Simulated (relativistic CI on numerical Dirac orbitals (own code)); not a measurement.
Sensitivity of the levels of U49+ to α

Computed by Dirac-Coulomb-Breit CI, separate exchange-only KLI orbitals for each configuration, derivatives by finite differences, unscaled Slater integrals, QED left out (own radial code, finite nucleus).

Configurations in the expansion (outside the closed core [Ar] 3d10): 4s2 4p6 4d7, 4s2 4p6 4d6 4f, 4s2 4p5 4d8, 4s2 4p4 4d9, 4s 4p6 4d8, 4p6 4d9, 4s 4p5 4d9, 4s2 4p6 4d6 5s. Levels of other configurations are missing.

With x = (α/α₀)² − 1 an excitation energy changes as ω = ω₀ + qx; K = 2q/ω₀ is the relative enhancement. Terms are leading LS components, so labels can repeat.

Lowest level 4s2 4p6 4d7 4F_9/2.

```
              Level  ω₀ (cm⁻¹)  q (cm⁻¹)      K
 4s2 4p6 4d7 2P_3/2      50415      3074  0.122
 4s2 4p6 4d7 2D_5/2      83978      8543  0.203
 4s2 4p6 4d7 4F_7/2     432620    465000   2.15
 4s2 4p6 4d7 4F_9/2     464893    459900   1.98
 4s2 4p6 4d7 4P_3/2     473147    466800   1.97
 4s2 4p6 4d7 4P_5/2     484374    469600   1.94
 4s2 4p6 4d7 2P_1/2     488008    466000   1.91
4s2 4p6 4d7 2H_11/2     505436    459800   1.82
 4s2 4p6 4d7 2F_7/2     532099    467300   1.76
 4s2 4p6 4d7 2F_5/2     546184    460700   1.69
 4s2 4p6 4d7 2D_3/2     624509    467500    1.5
 4s2 4p6 4d7 4F_5/2     896872    926800   2.07
 4s2 4p6 4d7 4P_3/2     913856    930500   2.04
```

At this charge energies of transitions that change n are usually good to better than 1 %, and those within a shell (Δn = 0) to a few per cent.
